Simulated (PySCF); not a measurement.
## Ionisation energy of At⁺ by level of theory

At⁺ [Xe] 4f14 5d10 6s2 6p4 (3P) → At²⁺ [Xe] 4f14 5d10 6s2 6p3 (4S), as a difference of total energies. Calculation: PySCF 2.14, in aug-cc-pVDZ-PP with ECP60MDF (5s4p3d, 32 functions); a scalar-relativistic core potential. Correlated levels: valence: 5s2 5p6 5d10 frozen. The calculations carry no spin-orbit coupling.

```
           method  ionisation energy (eV)  difference from reference (eV)
              UHF                  16.590                          -1.290
              LDA                  18.025                          +0.145
              PBE                  17.678                          -0.202
             PBE0                  17.677                          -0.203
           r2SCAN                  17.621                          -0.259
          r2SCANh                  17.635                          -0.245
          wB97M-V                  17.691                          -0.189
            M06-L                  17.588                          -0.292
             BLYP                  17.717                          -0.163
             ROHF                  16.569                          -1.311
    MP2 (valence)                  16.974                          -0.906
SCS-MP2 (valence)                  16.984                          -0.896
```

Reference: 17.88 ± 0.02 eV (semi-empirical (NIST evaluation); NIST Atomic Spectra Database, ionization energies).

Spin-orbit coupling is strong in these open shells (close to jj coupling). The scalar numbers leave it out and a first-order estimate fails, so it can dominate the gap to the real levels.

Errors of the correlated levels include the incompleteness of this basis and the frozen core.
